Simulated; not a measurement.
Problem. Species: At LXXVI. Configuration: [Ne] (the NIST ground configuration). All-electron calculation, scalar-relativistic Kohn-Sham, PBEsol, spin-polarised, spherical densities, finite nucleus; Fermi nuclear charge, rms radius 5.5391 fm. Program: a radial shooting solver on a logarithmic mesh with Libxc functionals. Some entries of the table are withheld. Estimate them.

| orbital | occ. | eigenvalue (eV) | r(max) (bohr) | <r> (bohr) |
|---|---|---|---|---|
| 1s | 2 | -103185.6 | 0.009301 | (1) |
| 2s | 2 | (2) | (3) | (4) |
| 2p | 6 | (5) | 0.04507 | (6) |

Solution. 
(1) 1s <r> (bohr): 0.01528
(2) 2s eigenvalue (eV): -24312.73
(3) 2s r(max) (bohr): 0.05394
(4) 2s <r> (bohr): 0.06342
(5) 2p eigenvalue (eV): -21772.38
(6) 2p <r> (bohr): 0.05774

Run time: the calculation behind this took 0.11 s of wall time on one thread (processor not recorded).
